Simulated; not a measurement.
The numbers below are computed, except where a source is named.
Species: Es4+. Configuration: [Rn] 5f9 (the NIST ground configuration). Code: a radial shooting solver on a logarithmic mesh with Libxc functionals. Model: Dirac Kohn-Sham, OLYP, spin-unpolarised, spherical densities, finite nucleus; open shells fill j = l - 1/2 first; Fermi nuclear charge, rms radius 5.85 fm (estimated from 0.836 A^(1/3) + 0.57 fm).

Unscreened Slater integrals over Kohn-Sham orbitals (hartree). Large and small components are both included. Empty in this configuration: 6d3/2.

F0(5f7/2,5f7/2): 0.85343
F2(5f7/2,5f7/2): 0.42695
F4(5f7/2,5f7/2): 0.27985
F6(5f7/2,5f7/2): 0.20587
F0(5f7/2,5f5/2): 0.86366
F2(5f7/2,5f5/2): 0.43212
F4(5f7/2,5f5/2): 0.28334
G2(5f7/2,5f5/2): 0.43141
G4(5f7/2,5f5/2): 0.28296
G6(5f7/2,5f5/2): 0.20822
F0(5f7/2,6p3/2): 0.65030
F2(5f7/2,6p3/2): 0.27869
G2(5f7/2,6p3/2): 0.16644
G4(5f7/2,6p3/2): 0.12605
F0(5f7/2,6p1/2): 0.72420
G4(5f7/2,6p1/2): 0.17687
F0(5f7/2,6d3/2): 0.52021
F2(5f7/2,6d3/2): 0.17849
G3(5f7/2,6d3/2): 0.074309
G5(5f7/2,6d3/2): 0.057061
F0(5f5/2,5f5/2): 0.87429
F2(5f5/2,5f5/2): 0.43780
F4(5f5/2,5f5/2): 0.28726
F0(5f5/2,6p3/2): 0.65416
F2(5f5/2,6p3/2): 0.27564
G2(5f5/2,6p3/2): 0.15890
G4(5f5/2,6p3/2): 0.12123
F0(5f5/2,6p1/2): 0.72969
G2(5f5/2,6p1/2): 0.23404
F0(5f5/2,6d3/2): 0.52214
F2(5f5/2,6d3/2): 0.17496
G1(5f5/2,6d3/2): 0.087887
G3(5f5/2,6d3/2): 0.070141
F0(6p3/2,6p3/2): 0.56725
F2(6p3/2,6p3/2): 0.31219
F0(6p3/2,6p1/2): 0.60574
G2(6p3/2,6p1/2): 0.30667
F0(6p3/2,6d3/2): 0.47973
F2(6p3/2,6d3/2): 0.24411
G1(6p3/2,6d3/2): 0.28737
G3(6p3/2,6d3/2): 0.18071
F0(6p1/2,6p1/2): 0.65793
F0(6p1/2,6d3/2): 0.49925
G1(6p1/2,6d3/2): 0.22418
F0(6d3/2,6d3/2): 0.42698
F2(6d3/2,6d3/2): 0.23023

Timing: the calculation behind this took 0.22 s (wall time) on one thread (processor not recorded).
